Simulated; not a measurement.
Program: an electronic-structure code. Geometries: PBE0-D4/def2-TZVP. ΔE: electronic, gas phase. CBS: MP2 limit from def2 TZ/QZ plus the TZ coupled-cluster correction, frozen cores. DFT in def2-TZVPP. For As, Se outer-core shells are correlated without core-valence functions, which leaves a few kJ/mol of doubt a bond. Scalar relativity is left out up to krypton. One conformer a species, not always the lowest.

Reaction (redistribution): `CN([SiH3])[AsH2]` + `C[Se][SiH2]O` → `C[Se][AsH2]` + `CN([SiH3])[SiH2]O`

```json
{"level": "ωB97M-V", "ΔE (kJ/mol)": "-76.1"}
{"level": "MP2/def2-TZVPP", "ΔE (kJ/mol)": "-72.3"}
```

Task: What does CCSD(T)/CBS give? (Estimate.)

Result: The calculation gave: -74.0 kJ/mol. The listed levels differ from it by -2.1, 1.7 kJ/mol.

Largest T1 diagnostic among the species: 0.011.

In def2-TZVPP, CCSD(T) changes the Hartree–Fock value by +8.1 kJ/mol (the triples alone add +1.1 kJ/mol) and MP2 changes it by +9.3 kJ/mol.

CCSD(T)/CBS has its own doubt, a few kJ/mol and more with outer-core shells, so smaller differences from it don't rank the levels.

Wall time of a run on species here: PBE0-D4/def2-TZVP vibrational analysis, 1.7 min. It ran on 4 threads of Intel Xeon Platinum 8488C. Shared host; development build.
